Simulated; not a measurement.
`Cc1cc(-c2sc(-c3sc(N(C)C)cc3C)cc2C)sc1C#N`. The state is a singlet with charge 0. Geometry r2SCAN-D4/def2-SVP, basis def2-TZVP.

Cartesian coordinates in Å:
```
C 2.346 -5.107 3.676
C 2.626 -4.265 2.471
C 1.784 -3.235 1.997
C 2.249 -2.579 0.856
C 1.620 -1.495 0.156
S 0.111 -0.863 0.784
C -0.018 0.325 -0.491
C -1.103 1.257 -0.579
S -1.050 2.466 -1.860
C -2.573 3.156 -1.356
N -3.126 4.200 -2.045
C -4.293 4.837 -1.470
C -2.318 4.937 -2.992
C -3.072 2.490 -0.241
C -2.254 1.416 0.195
C -2.608 0.562 1.374
C 1.078 0.210 -1.345
C 2.004 -0.800 -0.997
C 3.242 -1.076 -1.793
S 3.780 -3.258 0.357
C 3.765 -4.402 1.676
C 4.820 -5.319 1.843
N 5.693 -6.083 1.989
H 2.287 -4.485 4.583
H 1.380 -5.628 3.574
H 3.130 -5.862 3.828
H 0.841 -2.968 2.480
H -4.068 5.362 -0.520
H -5.076 4.089 -1.270
H -4.695 5.564 -2.188
H -2.964 5.604 -3.579
H -1.529 5.543 -2.505
H -1.830 4.241 -3.694
H -4.001 2.763 0.259
H -1.857 0.644 2.178
H -3.581 0.862 1.789
H -2.670 -0.505 1.103
H 1.208 0.851 -2.220
H 4.156 -0.924 -1.194
H 3.297 -0.409 -2.665
H 3.269 -2.116 -2.161
```

```
run  HOMO (eV)  LUMO (eV)
  A      -4.73      -2.27
  B      -4.45      -2.48
  C      -6.90      -0.24
  D      -4.34      -2.52
  E      -5.09      -1.96
```

Single mean-field runs in def2-TZVP are fitted with def2-universal-jkfit.

**Question.** The runs used PBE, PBE0, r2SCAN, r2SCANh, ωB97X-V. Estimate which is which.

**Answer.** A r2SCANh (10 % exact exchange); B r2SCAN (0 % exact exchange); C ωB97X-V (range-separated); D PBE (0 % exact exchange); E PBE0 (25 % exact exchange). Exact exchange lowers occupied and raises empty levels; among semilocal functionals meta-GGAs tend to open the gap a little, and such runs are hard to tell apart. The gap grows from 1.82 eV (PBE) to 6.66 eV (ωB97X-V).

Time and hardware: 5 timed runs behind this (inputs of 41 atoms) took 10 to 16 s of wall time each (median 13 s), on one NVIDIA H100 GPU, with 2 threads of AMD EPYC 7R13. Of these: r2SCAN-D4/def2-TZVP single point, 11 s; wB97X-V/def2-TZVP single point, 13 s. Launch command: `dft run in.yaml --threads 2 --pin off --events-out ev --progress --plain --max-ram 32768MiB --backend cuda --devices 0, --max-vram 18GiB`. Each time covers all that its run computed. The hosts and some GPUs were shared, and the program was a development build.
